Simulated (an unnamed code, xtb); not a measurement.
PBE against PBE0 for [tetrafluoroborate]−, multiplicity 1. Each level is taken at its own relaxed geometries (xtb for GFN2-xTB; the unnamed code for the rest; where no basis is named, def2-TZVPD; DFT functionals carry a dispersion term only where D3 is named).

The structure compared is the lowest at PBE0 among those that both levels reach and that pass the checks made (modes over 15 cm⁻¹, clear bonding, no singlet with degenerate open orbitals and, where defined, T1 under 0.022 for singlets or 0.03 for open shells and <S²> within 0.1 of the pure value). Its geometry at PBE0:

```xyz
5

F      0.8809     0.5517    -0.9466
B      0.0000     0.0000     0.0000
F     -0.8449    -0.9293    -0.6317
F      0.7385    -0.6467     1.0064
F     -0.7746     1.0243     0.5720
```
Charge -1, spin multiplicity 1.

```
quantity                               GFN2-xTB    PBE   PBE0  PBE − PBE0
-------------------------------------  --------  -----  -----  ----------
mean F–B bond (Å)                         1.390  1.423  1.406      +0.017
highest mode (cm⁻¹)                         990   1025   1088         -62
harmonic zero-point energy (kcal/mol)      8.07   8.47   8.93       -0.46
```

The ab initio and DFT runs are restricted. Only some starts were tried; other isomers or loose complexes may lie lower. Modes are matched by rank, not by symmetry. 

PBE0 is itself an approximate functional, so these are differences between two approximations. Differences are taken before rounding.
Bonds are judged by distance (1.2 times the sum of covalent radii, 1.32 for bridging hydrogen, 1.5 where pieces are held stiffly; atoms across a flat four-ring of two O, N, S or halogen bridges, and doubly bridged s-block atoms, are not joined).
